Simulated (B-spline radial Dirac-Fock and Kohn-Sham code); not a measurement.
## Binding energies of Cf²⁺

System: californium as Cf²⁺, configuration 1s2 2s2 2p6 3s2 3p6 3d10 4s2 4p6 4d10 4f14 5s2 5p6 5d10 5f10 6s2 6p6, inside a Watson sphere of charge -2 and radius 2 Å (a model of the Madelung potential; inside it an electron's potential energy is raised by 14.4 eV); nuclear rms radius 5.8435 fm (A = 251).

Input file task.json (cfg lists n, l and occupation; rrms is the nuclear radius in fm):

```json
{"items": [{
  "Z": 98,
  "q": 2,
  "cfg": [[1, 0, 2], [2, 0, 2], [2, 1, 6], [3, 0, 2], [3, 1, 6], [3, 2, 10], [4, 0, 2], [4, 1, 6], [4, 2, 10], [4, 3, 14], [5, 0, 2], [5, 1, 6], [5, 2, 10], [5, 3, 10], [6, 0, 2], [6, 1, 6]],
  "A": 251,
  "rrms": 5.8435,
  "watson": [-2, 2.0],
  "do": ["binding"]
}]}
```

Command: `python xray_run.py task.json out`

Method: Dirac-Fock (average of configuration) total-energy differences with a finite nucleus, the Breit interaction including its frequency dependence, and self-energy and vacuum-polarisation corrections. Computed with a B-spline atomic structure program. The model has no electron correlation. Energies are counted from the vacuum level.

All terms are in eV, carry their sign (relaxation lowers the binding energy) and add up to the binding energy; ⟨r⟩ is the mean radius of the orbital in the initial state.

```tsv
subshell	−ε (Koopmans)	relaxation	Gaunt	retardation	self-energy	vacuum polarisation	binding energy	⟨r⟩ (bohr)
1s	135974.9	-112.76	-664.70	64.73	-443.75	122.10	134940.5	0.012
2s	26225.7	-68.38	-83.74	6.68	-75.92	20.38	26024.7	0.051
2p1/2	25321.5	-74.69	-140.32	12.61	-9.21	3.03	25113.0	0.041
2p3/2	20050.2	-67.25	-85.68	21.18	-7.10	-0.57	19910.8	0.052
3s	6842.4	-40.16	-17.11	1.42	-17.87	4.83	6773.5	0.133
3p1/2	6429.5	-41.94	-28.39	2.04	-2.67	0.80	6359.4	0.125
3p3/2	5183.5	-37.81	-16.82	4.38	-1.95	-0.18	5131.1	0.145
3d3/2	4543.4	-41.78	-12.65	1.28	1.04	-0.20	4491.1	0.125
3d5/2	4302.1	-40.47	-8.94	1.39	0.45	-0.19	4254.3	0.130
4s	1853.6	-20.29	-4.11	0.35	-4.88	1.33	1826.0	0.289
4p1/2	1662.4	-20.54	-6.89	0.47	-0.65	0.21	1635.0	0.286
4p3/2	1323.4	-18.34	-3.67	1.08	-0.47	-0.06	1301.9	0.323
4d3/2	1021.6	-18.77	-2.21	0.19	0.31	-0.06	1001.0	0.317
4d5/2	960.4	-18.14	-1.30	0.22	0.16	-0.06	941.2	0.328
4f5/2	562.5	-19.33	-0.07	-0.10	0.28	-0.05	543.2	0.313
4f7/2	545.9	-18.96	0.34	-0.09	0.22	-0.04	527.4	0.318
5s	437.8	-9.24	-0.97	0.08	-1.28	0.35	426.7	0.594
5p1/2	357.9	-8.88	-1.58	0.09	-0.14	0.05	347.5	0.614
5p3/2	272.6	-7.52	-0.75	0.25	-0.09	-0.02	264.4	0.691
5d3/2	153.1	-6.54	-0.30	0.02	0.08	-0.02	146.3	0.763
5d5/2	139.9	-6.12	-0.12	0.03	0.05	-0.02	133.8	0.790
5f	10.56	-3.24	0.12	-0.02	0.04	-0.01	7.44	1.184
6s	66.92	-1.93	-0.18	0.01	-0.26	0.07	64.63	1.328
6p1/2	41.11	-1.60	-0.25	0.01	-0.02	0.01	39.25	1.465
6p3/2	26.66	-0.99	-0.10	0.03	-0.01	0.00	25.60	1.723
```

For the deepest level, K (1s), the Breit terms make up -0.445 % of the binding energy, QED -0.238 % and orbital relaxation -0.084 %.

Spin-orbit splittings: 2p 5202.2 eV, 3p 1228.2 eV, 3d 236.8 eV, 4p 333.1 eV, 4d 59.80 eV, 4f 15.85 eV, 5p 83.05 eV, 5d 12.51 eV.
